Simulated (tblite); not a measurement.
C5H3F3N2.
SMILES with atom numbers: `[F:1][C:2]([F:3])([F:4])[c:5]1[cH:6][n:7][cH:8][cH:9][n:10]1` (hydrogens: H11 on C6; H12 on C8; H13 on C9)

Computed geometry: GFN2-xTB, gas phase.

Question: List the bond lengths, angles and torsions at this level.

Answer: 
```tsv
bond	length (pm)	order
F1–C2, C2–F3, C2–F4	134.0	single
C2–C5	151.1	single
C5–C6	139.1	aromatic
C6–N7	132.3	aromatic
N7–C8	132.2	aromatic
C8–C9	139.3	aromatic
C9–N10	132.0	aromatic
C5–N10	132.6	aromatic
C6–H11	108.1	single
C8–H12	108.1	single
C9–H13	108.0	single
```

Bonds in one row agree within 1 pm and their mean is given. Orders are formal, as drawn. A selection of angles:
```tsv
angle	degrees
F1–C2–F3	106.5
F1–C2–F4	107.1
F1–C2–C5	111.9
C2–C5–C6	122.3
C2–C5–N10	115.8
C6–C5–N10	121.9
C5–C6–N7	120.6
C6–N7–C8	117.7
N7–C8–C9	121.5
C8–C9–N10	121.1
C5–N10–C9	117.1
```

Torsions: F1–C2–C5–C6 -111° (anticlinal). The mirror-image conformer, all signs reversed, is as good.

The 3 C–C bonds span 1.391 Å (C5–C6, aromatic) to 1.511 Å (C2–C5, drawn single), a spread of 0.120 Å. Of the pairs four or more bonds apart, F3···H11 is among the closest relative to their van der Waals radii: 2.48 Å, 93 % of the sum of Bondi's values. The 6-membered ring C5–C6–N7–C8–C9–N10 has internal angles of 117.1° to 121.9° (sum 720°, against 720° for a flat polygon); it is planar, 0.00 Å rms from its mean plane, widest ring torsion 0°.

Point group: near Cs, missed by 0.28 Å at most; the miss may be what the optimiser left on a soft mode. Its lowest GFN2-xTB frequency is 9 cm⁻¹, too small to tell a flat minimum from a shallow saddle.

Wall times with 13 atoms in the input: GFN2-xTB geometry optimisation, 0.15 s; GFN2-xTB harmonic vibrations run, 0.42 s. They ran on one thread of Intel Xeon Platinum 8488C. This isn't a like-for-like benchmark. The hosts were shared, so the times are rough.
